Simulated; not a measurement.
**Which is lower?**

The two ends of one reaction step of CH7AlOS, singlet (PBE0-D4/def2-TZVP).

A:

Al1  (0.061, 1.133, 0.792)
O2  (-0.128, -0.241, -0.623)
C3  (-0.848, -1.467, -0.441)
H4  (-0.868, 2.324, 0.307)
H5  (-0.288, 0.259, 2.077)
H6  (0.799, -0.397, -0.867)
S7  (2.268, 1.346, 0.428)
H8  (-0.831, -2.037, -1.370)
H9  (-1.873, -1.196, -0.198)
H10  (-0.421, -2.047, 0.378)
H11  (2.129, 2.325, -0.482)
(Å)

B:

Al1  (-0.366, 0.998, 0.901)
O2  (-0.979, 0.022, -0.364)
C3  (-0.976, -1.361, -0.519)
H4  (-0.755, 2.533, 0.819)
H5  (0.029, 0.265, 2.261)
H6  (2.286, 0.002, -0.178)
S7  (2.048, 1.308, 0.036)
H8  (-0.274, -1.669, -1.307)
H9  (-1.971, -1.713, -0.816)
H10  (-0.698, -1.894, 0.402)
H11  (1.656, 1.510, -1.234)
(Å)

Basis: def2-TZVPP; cores frozen in the correlated methods. B3LYP uses VWN-RPA correlation.

(1) Which structure is lower at CCSD(T), and by how much? (Judge from chemistry; the value comes from the calculation.)

T1 diagnostic: at most 0.012.

Answers

(1) The calculation gives: A, by 8.97 kcal/mol (electronic energy, against the other). By their contacts, A is CH₇AlOS ([CH3][OH][AlH2][SH]) and B is CH₇AlOS ([CH3][O][AlH2][SH2]).

All methods give the same order:

```
      method  E(B) − E(A) (kcal/mol)
       SPW92                    9.95
      PBE-D4                    8.42
     BLYP-D4                    6.39
   r2SCAN-D4                    8.86
      B97M-V                    8.73
     PBE0-D4                    9.60
    B3LYP-D4                    7.51
  r2SCAN0-D4                    9.73
    BHLYP-D4                    8.67
CAM-B3LYP-D4                    7.92
     wB97X-V                    8.77
     wB97M-V                    9.10
      B2PLYP                    8.15
    PBE-QIDH                   10.08
  RPA on PBE                    7.50
          HF                    9.20
         MP2                    9.23
        CCSD                    8.88
     CCSD(T)                    8.97
```

Labels in which every atom is bracketed show which atoms are joined, not bond orders.

For scale, one of the runs: CCSD(T)/def2-TZVPP, 244 basis functions (an equivalent command: `dft run in.yaml --threads 4`). Hardware: 4 CPU threads, shared host. Wall time 26 s; peak host memory 5 GiB.
